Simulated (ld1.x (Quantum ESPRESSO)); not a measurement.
Am (Z = 95): ultrasoft pseudisation with PBE, scalar-relativistic reference atom.

Input for ld1.x (Quantum ESPRESSO) 7.5:

```
&input
   title='Am', zed=95., rel=1, dft='PBE', iswitch=3,
   config='[Rn] 5f7 6d0 7s1.5 7p0.5',
   nld=4, rlderiv=3.80, eminld=-6.0, emaxld=5.0, deld=0.02
 /
 &inputp
   pseudotype=3, tm=.true., lloc=-1, rcloc=3.10,
   nlcc=.true.,
   file_pseudopw='Am.UPF', file_wfcaegen='ae.wfc', file_wfcncgen='nc.wfc', file_beta='beta', file_chi='chi', file_wfcusgen='us.wfc'
 /
8
6S  1  0   2.00   0.00  1.75  1.95  0.0
7S  2  0   1.50   0.00  1.75  1.95  0.0
6P  2  1   6.00   0.00  2.25  2.55  0.0
7P  3  1   0.50   0.00  2.25  2.55  0.0
6D  3  2   0.00   0.00  2.90  3.50  0.0
6D  3  2   0.00   1.00  2.90  3.50  0.0
5F  4  3   7.00   0.00  1.30  1.35  0.0
5F  4  3   0.00   0.60  1.30  1.35  0.0
 &test
   configts(1)='5f7 6s2 6p6 6d0 7s1.5 7p0.5'
 /
```

Command:

```bash
ld1.x < Am.in > Am.out
```

Resulting log (shortened: banner, matrices, multipoles, cross overlaps and the repeated all-electron block are left out):

```
Program LD1 v.7.5
     --------------------------- All-electron run ----------------------------

     Am
     scalar relativistic calculation

     atomic number is 95.00
     dft =PBE   lsd =0 sic =0 latt =0  beta=0.20 tr2=1.0E-14
     Exchange-correlation= PBE
                           (   1   4   3   4   0   0   0)
     mesh =1293 r(mesh) =  99.09937 a.u. xmin = -7.00 dx = 0.01250
     1 Ry =  13.60569312 eV, c = 137.03599908

     n l     nl                  e(Ry)          e(Ha)          e(eV)
     1 0     1S 1( 2.00)     -9235.9988     -4617.9994   -125662.1657
     2 0     2S 1( 2.00)     -1748.3026      -874.1513    -23786.8686
     2 1     2P 1( 6.00)     -1433.8772      -716.9386    -19508.8930
     3 0     3S 1( 2.00)      -445.9425      -222.9713     -6067.3573
     3 1     3P 1( 6.00)      -359.4107      -179.7053     -4890.0315
     4 0     4S 1( 2.00)      -115.7430       -57.8715     -1574.7637
     4 1     4P 1( 6.00)       -87.5397       -43.7699     -1191.0384
     3 2     3D 1(10.00)      -288.4492      -144.2246     -3924.5516
     5 0     5S 1( 2.00)       -26.0171       -13.0085      -353.9801
     5 1     5P 1( 6.00)       -17.1673        -8.5836      -233.5726
     4 2     4D 1(10.00)       -60.5695       -30.2847      -824.0894
     6 0     6S 1( 2.00)        -3.7977        -1.8989       -51.6708
     5 2     5D 1(10.00)        -8.2300        -4.1150      -111.9748
     4 3     4F 1(14.00)       -32.4488       -16.2244      -441.4889
     6 1     6P 1( 6.00)        -1.7422        -0.8711       -23.7044
     5 3     5F 1( 7.00)        -0.2464        -0.1232        -3.3519
     6 2     6D 1( 0.00)        -0.1311        -0.0655        -1.7837
     7 0     7S 1( 1.50)        -0.3233        -0.1616        -4.3984
     7 1     7P 1( 0.50)        -0.0975        -0.0488        -1.3271

     final scf error:  4.7E-15 reached in  27 iterations

     Etot =  -60780.740779 Ry,  -30390.370389 Ha, -826964.106821 eV

     Ekin =   72643.712975 Ry,   36321.856487 Ha,  988368.066052 eV
     Encl = -154934.765421 Ry,  -77467.382710 Ha,-2107994.872398 eV
     Eh   =   22511.258314 Ry,   11255.629157 Ha,  306281.272431 eV
     Exc  =   -1000.946647 Ry,    -500.473323 Ha,  -13618.572905 eV

     normalization and overlap integrals

     s(1S/1S) =  1.000000  <r> =   0.0130  <r2> =    0.0002  r(max) =   0.0076
     s(2S/2S) =  1.000000  <r> =   0.0545  <r2> =    0.0035  r(max) =   0.0460
     s(2P/2P) =  1.000000  <r> =   0.0513  <r2> =    0.0032  r(max) =   0.0396
     s(3S/3S) =  1.000000  <r> =   0.1408  <r2> =    0.0227  r(max) =   0.1298
     s(3P/3P) =  1.000000  <r> =   0.1459  <r2> =    0.0247  r(max) =   0.1331
     s(4S/4S) =  1.000000  <r> =   0.3038  <r2> =    0.1041  r(max) =   0.2890
     s(4P/4P) =  1.000000  <r> =   0.3288  <r2> =    0.1227  r(max) =   0.3115
     s(3D/3D) =  1.000000  <r> =   0.1329  <r2> =    0.0206  r(max) =   0.1090
     s(5S/5S) =  1.000000  <r> =   0.6257  <r2> =    0.4375  r(max) =   0.5967
     s(5P/5P) =  1.000000  <r> =   0.7066  <r2> =    0.5602  r(max) =   0.6677
     s(4D/4D) =  1.000000  <r> =   0.3405  <r2> =    0.1333  r(max) =   0.3154
     s(6S/6S) =  1.000000  <r> =   1.3852  <r2> =    2.1455  r(max) =   1.2632
     s(5D/5D) =  1.000000  <r> =   0.8243  <r2> =    0.7716  r(max) =   0.7472
     s(4F/4F) =  1.000000  <r> =   0.3338  <r2> =    0.1300  r(max) =   0.2715
     s(6P/6P) =  1.000000  <r> =   1.7432  <r2> =    3.4311  r(max) =   1.5237
     s(5F/5F) =  1.000000  <r> =   1.3588  <r2> =    2.3763  r(max) =   0.9595
     s(6D/6D) =  1.000000  <r> =   3.5564  <r2> =   15.7103  r(max) =   2.4197
     s(7S/7S) =  1.000000  <r> =   4.0189  <r2> =   18.3441  r(max) =   3.3910
     s(7P/7P) =  1.000000  <r> =   6.2404  <r2> =   44.9068  r(max) =   5.0588

     ------------------------ End of All-electron run ------------------------

     --------------------- Generating US pseudopotential ---------------------

      Generating local potential from pseudized AE potential:
      Matching radius rcloc =   3.1000

      Local pseudo, rcloc= 3.068 Estimated cut-off energy=     2.63 Ry

      Computing core charge for nlcc:

       r > 0.98 : true rho core
       r < 0.98 : rho core = a sin(br)/r    a=  33.41  b=   2.68

      Integrated core pseudo-charge :  16.35

      Wfc   6S  rcut= 1.770  Using Troullier-Martins method
      Wfc-us  6S rcutus= 1.956  Estimated cut-off energy=    14.05 Ry

      Wfc   7S  rcut= 1.770  Using Troullier-Martins method
      Wfc-us  7S rcutus= 1.956  Estimated cut-off energy=    26.78 Ry

      Wfc   6P  rcut= 2.273  Using Troullier-Martins method
      Wfc-us  6P rcutus= 2.576  Estimated cut-off energy=    12.79 Ry

      Wfc   7P  rcut= 2.273  Using Troullier-Martins method
      Wfc-us  7P rcutus= 2.576  Estimated cut-off energy=    23.04 Ry

      Wfc   6D  rcut= 2.919  Using Troullier-Martins method
      Wfc-us  6D rcutus= 3.477  Estimated cut-off energy=     9.43 Ry
     Message from routine find_coeff:
     giving up minimization, the error is still 0.2124E+03

      Wfc   6D  rcut= 2.919  Using Troullier-Martins method
      Wfc-us  6D rcutus= 3.477  Estimated cut-off energy=    17.18 Ry

      Wfc   5F  rcut= 1.311  Using Troullier-Martins method
      Wfc-us  5F rcutus= 1.345  Estimated cut-off energy=    86.44 Ry

      Wfc   5F  rcut= 1.311  Using Troullier-Martins method
      Wfc-us  5F rcutus= 1.345  Estimated cut-off energy=    89.80 Ry

     ------------------- End of pseudopotential generation -------------------

     Computing logarithmic derivative in   3.81863

       Warning: n=1, l=0 expected 0 nodes, found 1
       Setting wfc to zero for this iteration
       (This warning will only be printed once per wavefunction)

       Warning: n=4, l=3 expected 0 nodes, found 1
       Setting wfc to zero for this iteration
       (This warning will only be printed once per wavefunction)

     Computing logarithmic derivative in   3.81863
     Computing the partial wave expansion
     R is outside the sphere for l=    0 j= 0.00
     R is outside the sphere for l=    0 j= 0.00
     R is outside the sphere for l=    1 j= 0.00
     R is outside the sphere for l=    1 j= 0.00
     R is outside the sphere for l=    2 j= 0.00
     R is outside the sphere for l=    2 j= 0.00
     R is outside the sphere for l=    3 j= 0.00
     R is outside the sphere for l=    3 j= 0.00

     ---------------------- Testing the pseudopotential ----------------------

     Am
     scalar relativistic calculation

     atomic number is 95.00   valence charge is 17.00
     dft =PBE   lsd =0 sic =0 latt =0  beta=0.20 tr2=1.0E-14
     mesh =1293 r(mesh) =  99.09937 xmin = -7.00 dx = 0.01250

     n l     nl             e AE (Ry)        e PS (Ry)    De AE-PS (Ry)
     4 3     5F   1( 7.00)       -0.24636       -0.32287        0.07651  !
     1 0     6S   1( 2.00)       -3.79774       -3.87330        0.07556  !
     2 1     6P   1( 6.00)       -1.74224       -1.81334        0.07111  !
     3 2     6D   1( 0.00)       -0.13110       -0.17043        0.03933  !
     2 0     7S   1( 1.50)       -0.32327       -0.28563       -0.03764  !
     3 1     7P   1( 0.50)       -0.09754       -0.10050        0.00296

     eps = 1.3E-15  iter = 26

     Etot =  -60780.740779 Ry,  -30390.370389 Ha, -826964.106821 eV
     Etotps =  -204.158448 Ry,    -102.079224 Ha,   -2777.717199 eV

     Ekin =      87.852444 Ry,      43.926222 Ha,    1195.293393 eV
     Encl =    -321.841749 Ry,    -160.920875 Ha,   -4378.880074 eV
     Ehrt =     149.535758 Ry,      74.767879 Ha,    2034.537639 eV
     Ecxc =     -61.704692 Ry,     -30.852346 Ha,    -839.535109 eV
     (Ecc =     -36.806951 Ry,     -18.403476 Ha,    -500.784083 eV)
     Epseu=     -58.000209 Ry,     -29.000105 Ha,    -789.133046 eV

     ---------------------- End of pseudopotential test ----------------------
```

An occupied level of the Bessel-basis test differs from the generator's by 0.29 Ry, so cutoffs and ghosts were not judged. Its overlap operator is not positive definite in a basis up to 400 Ry (lowest eigenvalue d -1.08), so the file is unfit for use: the generalised eigenproblem breaks down once the basis is large enough, and its test numbers describe a broken file. The potential misses its own reference levels by up to 1.0 eV, so it is not fit for use.

Generation and configuration tests took about 4 s on one core of a shared server CPU.

Transferability test of the new file with ld1.x, input:

```
&input
   title='Am', zed=95., rel=1, dft='PBE', iswitch=2,
   config='[Rn] 5f7 6d0 7s1.5 7p0.5'
 /
 &test
   file_pseudo='Am.UPF', nconf=8,
   configts(1)='5f7 6s2 6p6 6d0 7s1.5 7p0.5',
   configts(2)='5f7 6s2 6p6 6d0 7s2 7p0',
   configts(3)='5f7 6s2 6p6 6d0 7s1 7p0',
   configts(4)='5f7 6s2 6p6 6d0 7s0 7p0',
   configts(5)='5f7 6s2 6p6 6d1 7s1 7p0',
   configts(6)='5f6 6s2 6p6 6d0 7s2 7p0',
   configts(7)='5f8 6s2 6p6 6d0 7s0 7p0',
   configts(8)='5f7 6s2 6p6 6d0 7s0 7p1'
 /
```

```bash
ld1.x < Am.test.in > Am.test.out
```

Pseudopotential blocks of its output, shortened (energy terms left out; the distinct warnings before each block abridged to one line each):

```
     Warning: n=1, l=0 expected 0 nodes, found 1
     Warning: n=4, l=3 expected 0 nodes, found 1
     ---------------------- Testing the pseudopotential ----------------------

     n l     nl             e AE (Ry)        e PS (Ry)    De AE-PS (Ry)
     4 3     5F   1( 7.00)       -0.24636       -0.32287        0.07651  !
     1 0     6S   1( 2.00)       -3.79774       -3.87330        0.07556  !
     2 1     6P   1( 6.00)       -1.74224       -1.81334        0.07111  !
     3 2     6D   1( 0.00)       -0.13110       -0.17043        0.03933  !
     2 0     7S   1( 1.50)       -0.32327       -0.28563       -0.03764  !
     3 1     7P   1( 0.50)       -0.09754       -0.10050        0.00296

     eps = 1.5E-15  iter = 26

     Etot =  -60780.740779 Ry,  -30390.370389 Ha, -826964.106821 eV
     Etotps =  -204.158448 Ry,    -102.079224 Ha,   -2777.717198 eV

     ---------------------- End of pseudopotential test ----------------------

          ---------------------- Testing the pseudopotential ----------------------

     n l     nl             e AE (Ry)        e PS (Ry)    De AE-PS (Ry)
     4 3     5F   1( 7.00)       -0.18590       -0.26959        0.08369  !
     1 0     6S   1( 2.00)       -3.73551       -3.81889        0.08338  !
     2 1     6P   1( 6.00)       -1.68010       -1.75892        0.07882  !
     3 2     6D   1( 0.00)       -0.08637       -0.11228        0.02591  !
     2 0     7S   1( 2.00)       -0.28493       -0.25497       -0.02997  !
     3 1     7P   1( 0.00)       -0.06885       -0.07584        0.00699  !

     eps = 5.6E-15  iter = 18

     Etot =  -60780.850973 Ry,  -30390.425486 Ha, -826965.606092 eV
     Etotps =  -204.249443 Ry,    -102.124721 Ha,   -2778.955237 eV
     dEtot_ae =      -0.110194 Ry
     dEtot_ps =      -0.090994 Ry,   Delta E=      -0.019200 Ry

     ---------------------- End of pseudopotential test ----------------------

          ---------------------- Testing the pseudopotential ----------------------

     n l     nl             e AE (Ry)        e PS (Ry)    De AE-PS (Ry)
     4 3     5F   1( 7.00)       -0.64718       -0.69278        0.04560  !
     1 0     6S   1( 2.00)       -4.20125       -4.24462        0.04337  !
     2 1     6P   1( 6.00)       -2.14589       -2.18505        0.03916  !
     3 2     6D   1( 0.00)       -0.49450       -0.52205        0.02755  !
     2 0     7S   1( 1.00)       -0.66396       -0.59314       -0.07082  !
     3 1     7P   1( 0.00)       -0.37358       -0.35205       -0.02153  !

     eps = 6.3E-15  iter = 19

     Etot =  -60780.381205 Ry,  -30390.190603 Ha, -826959.214575 eV
     Etotps =  -203.828694 Ry,    -101.914347 Ha,   -2773.230659 eV
     dEtot_ae =       0.359573 Ry
     dEtot_ps =       0.329755 Ry,   Delta E=       0.029819 Ry

     ---------------------- End of pseudopotential test ----------------------

          ---------------------- Testing the pseudopotential ----------------------

     n l     nl             e AE (Ry)        e PS (Ry)    De AE-PS (Ry)
     4 3     5F   1( 7.00)       -1.17995       -1.18501        0.00506  !
     1 0     6S   1( 2.00)       -4.74014       -4.73980       -0.00034
     2 1     6P   1( 6.00)       -2.68087       -2.67693       -0.00393
     3 2     6D   1( 0.00)       -0.96748       -0.95990       -0.00758  !
     2 0     7S   1( 0.00)       -1.08760       -0.96765       -0.11995  !
     3 1     7P   1( 0.00)       -0.71826       -0.64747       -0.07079  !

     eps = 6.6E-15  iter = 15

     Etot =  -60779.508336 Ry,  -30389.754168 Ha, -826947.338584 eV
     Etotps =  -203.049648 Ry,    -101.524824 Ha,   -2762.631196 eV
     dEtot_ae =       1.232443 Ry
     dEtot_ps =       1.108801 Ry,   Delta E=       0.123642 Ry

     ---------------------- End of pseudopotential test ----------------------

          ---------------------- Testing the pseudopotential ----------------------

     n l     nl             e AE (Ry)        e PS (Ry)    De AE-PS (Ry)
     4 3     5F   1( 7.00)       -0.15696       -0.19390        0.03694  !
     1 0     6S   1( 2.00)       -3.70286       -3.73561        0.03275  !
     2 1     6P   1( 6.00)       -1.65088       -1.67963        0.02875  !
     3 2     6D   1( 1.00)       -0.07495       -0.09402        0.01906  !
     2 0     7S   1( 1.00)       -0.27614       -0.22700       -0.04914  !
     3 1     7P   1( 0.00)       -0.07079       -0.06568       -0.00511  !

     eps = 1.8E-15  iter = 21

     Etot =  -60780.651076 Ry,  -30390.325538 Ha, -826962.886353 eV
     Etotps =  -204.123832 Ry,    -102.061916 Ha,   -2777.246217 eV
     dEtot_ae =       0.089703 Ry
     dEtot_ps =       0.034617 Ry,   Delta E=       0.055086 Ry

     ---------------------- End of pseudopotential test ----------------------

          ---------------------- Testing the pseudopotential ----------------------

     n l     nl             e AE (Ry)        e PS (Ry)    De AE-PS (Ry)
     4 3     5F   1( 6.00)       -1.00557       -1.11312        0.10755  !
     1 0     6S   1( 2.00)       -4.54213       -4.64462        0.10249  !
     2 1     6P   1( 6.00)       -2.42319       -2.51369        0.09051  !
     3 2     6D   1( 0.00)       -0.64141       -0.68864        0.04723  !
     2 0     7S   1( 2.00)       -0.76226       -0.69259       -0.06967  !
     3 1     7P   1( 0.00)       -0.42886       -0.40187       -0.02699  !

     eps = 4.9E-15  iter = 20

     Etot =  -60780.268630 Ry,  -30390.134315 Ha, -826957.682911 eV
     Etotps =  -203.573781 Ry,    -101.786891 Ha,   -2769.762398 eV
     dEtot_ae =       0.472149 Ry
     dEtot_ps =       0.584667 Ry,   Delta E=      -0.112518 Ry

     ---------------------- End of pseudopotential test ----------------------

          ---------------------- Testing the pseudopotential ----------------------

     n l     nl             e AE (Ry)        e PS (Ry)    De AE-PS (Ry)
     4 3     5F   1( 8.00)       -0.36254       -0.35654       -0.00599  !
     1 0     6S   1( 2.00)       -3.91823       -3.91060       -0.00762  !
     2 1     6P   1( 6.00)       -1.91123       -1.90394       -0.00728  !
     3 2     6D   1( 0.00)       -0.37493       -0.37472       -0.00021
     2 0     7S   1( 0.00)       -0.57653       -0.49960       -0.07693  !
     3 1     7P   1( 0.00)       -0.32039       -0.29191       -0.02847  !

     eps = 9.4E-15  iter = 12

     Etot =  -60780.262447 Ry,  -30390.131223 Ha, -826957.598788 eV
     Etotps =  -203.798425 Ry,    -101.899212 Ha,   -2772.818825 eV
     dEtot_ae =       0.478332 Ry
     dEtot_ps =       0.360024 Ry,   Delta E=       0.118308 Ry

     ---------------------- End of pseudopotential test ----------------------

          ---------------------- Testing the pseudopotential ----------------------

     n l     nl             e AE (Ry)        e PS (Ry)    De AE-PS (Ry)
     4 3     5F   1( 7.00)       -0.75672       -0.79910        0.04238  !
     1 0     6S   1( 2.00)       -4.31454       -4.35268        0.03814  !
     2 1     6P   1( 6.00)       -2.25698       -2.29063        0.03365  !
     3 2     6D   1( 0.00)       -0.57781       -0.60047        0.02267  !
     2 0     7S   1( 0.00)       -0.73145       -0.65296       -0.07849  !
     3 1     7P   1( 1.00)       -0.43362       -0.40870       -0.02491  !

     eps = 6.8E-15  iter = 18

     Etot =  -60780.087015 Ry,  -30390.043507 Ha, -826955.211910 eV
     Etotps =  -203.586035 Ry,    -101.793018 Ha,   -2769.929120 eV
     dEtot_ae =       0.653764 Ry
     dEtot_ps =       0.572413 Ry,   Delta E=       0.081351 Ry

     ---------------------- End of pseudopotential test ----------------------
```
